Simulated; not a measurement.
A set of 12 reactions (hydrolysis), with CCSD(T)/CBS values in kJ/mol:

| reaction | ΔE |
| --- | --- |
| `F[SiH]([SiH3])Cl` + H₂O → `O[SiH](F)[SiH3]` + HCl | -1.0 |
| `O=C=C[SiH3]` + H₂O → `O=C=CO` + SiH₄ | 165.7 |
| `CSC[CH2][AlH2]` + H₂O → `CSCO` + `[CH3][AlH2]` | 74.3 |
| `[SiH3][AlH][Al]1[CH2][CH2]1` + H₂O → `[OH][AlH][SiH3]` + `[CH2]1[CH2][AlH]1` | -101.9 |
| `CC(C)C(C)S` + H₂O → `CC(O)S` + `CCC` | 53.4 |
| `F[SiH2]OBS` + H₂O → `OBS` + `O[SiH2]F` | -1.0 |
| `CO[SiH2][SiH3]` + H₂O → `O[SiH2][SiH3]` + CH₃OH | 8.0 |
| `BSCB[SiH3]` + H₂O → `OCB[SiH3]` + `BS` | 56.7 |
| `BCC(O)[SiH3]` + H₂O → `OC(O)[SiH3]` + `BC` | 21.6 |
| `BO[SiH2]F` + H₂O → `BO` + `O[SiH2]F` | -7.1 |
| `NB[SiH2][SiH3]` + H₂O → `NBO` + `[SiH3][SiH3]` | -122.8 |
| `C[SiH2][SiH2]S` + H₂O → `C[SiH2][SiH2]O` + H₂S | -15.5 |

Isolated molecules relaxed with PBE0-D4/def2-TZVP; ΔE leaves out vibrations. CBS: MP2 limit from def2 TZ/QZ plus the TZ coupled-cluster correction, frozen cores. This one scheme is used for every species. DFT in def2-TZVPP. B3LYP here is the variant with VWN-RPA as its local correlation; programs differ in this. Each species was taken in one conformer, which may not be the lowest. Close contacts that the SMILES don't draw, and that count in the energies: Al···S 2.49 Å in `CSC[CH2][AlH2]`.

(1) Give the mean, mean absolute and largest difference (level minus CCSD(T)/CBS, kJ/mol) for: PBE0-D4, B3LYP-D4, ωB97X-V, ωB97M-V, B2PLYP, r2SCAN, B3LYP, SCS-MP2/def2-TZVPP, CCSD(T)/def2-TZVPP, MP2/def2-QZVPP, SCS-MP2/def2-QZVPP, HF/CBS(def2), MP2/CBS(def2), CCSD/CBS(def2). (An estimate is asked.)

The largest T1 diagnostic in the set is 0.017, for `[SiH3][AlH][Al]1[CH2][CH2]1` (customary mark 0.02).

CCSD(T)/CBS is a level of theory with its own doubt, and the functionals carry their triple-zeta basis error, so these figures describe this set and don't rank the functionals.

Results:

(1) Computed: 
```json
{"level": "PBE0-D4", "mean": "-1.5", "mean absolute": "6.7", "largest": "18.1"}
{"level": "B3LYP-D4", "mean": "-7.7", "mean absolute": "7.7", "largest": "-16.8"}
{"level": "ωB97X-V", "mean": "-8.7", "mean absolute": "8.7", "largest": "-15.0"}
{"level": "ωB97M-V", "mean": "-7.7", "mean absolute": "7.7", "largest": "-16.7"}
{"level": "B2PLYP", "mean": "-10.4", "mean absolute": "10.4", "largest": "-19.5"}
{"level": "r2SCAN", "mean": "-7.0", "mean absolute": "8.1", "largest": "-19.0"}
{"level": "B3LYP", "mean": "-15.3", "mean absolute": "15.3", "largest": "-33.7"}
{"level": "SCS-MP2/def2-TZVPP", "mean": "-5.6", "mean absolute": "5.6", "largest": "-14.2"}
{"level": "CCSD(T)/def2-TZVPP", "mean": "-3.9", "mean absolute": "4.1", "largest": "-7.0"}
{"level": "MP2/def2-QZVPP", "mean": "2.1", "mean absolute": "5.1", "largest": "12.8"}
{"level": "SCS-MP2/def2-QZVPP", "mean": "-3.4", "mean absolute": "3.7", "largest": "-15.7"}
{"level": "HF/CBS(def2)", "mean": "-19.4", "mean absolute": "19.6", "largest": "-36.3"}
{"level": "MP2/CBS(def2)", "mean": "3.7", "mean absolute": "6.2", "largest": "15.5"}
{"level": "CCSD/CBS(def2)", "mean": "-2.5", "mean absolute": "2.6", "largest": "-6.1"}
```

Wall times of runs on species here (2 to 18 atoms): PBE0-D4/def2-TZVPP single point (36 runs), 0.2 to 11 s each on 2 to 4 threads, plus one NVIDIA H100 GPU for one of the runs; wB97X-V/def2-TZVPP single point (36 runs), 0.45 to 13 s each on 2 to 4 threads, plus one NVIDIA H100 GPU for one of the runs; wB97M-V/def2-TZVPP single point (36 runs), 0.55 to 19 s each on 2 to 4 threads, plus one NVIDIA H100 GPU for one of the runs; CCSD(T)/def2-QZVPP single point (10 runs), 0.95 s to 6.2 min each on 2 threads, plus one NVIDIA H100 GPU for 2 of the runs; MP2/def2-QZVPP single point (26 runs), 4.2 to 54 s each on 2 to 4 threads, plus one NVIDIA H100 GPU for one of the runs; PBE0-D4/def2-TZVP vibrational analysis (30 runs), 0.8 s to 5 min each on 2 to 4 threads. They ran on various AMD EPYC, Arm Neoverse and Intel Xeon processors (where recorded). Some hosts and some GPUs were shared, so the times are rough. The program was a development build.
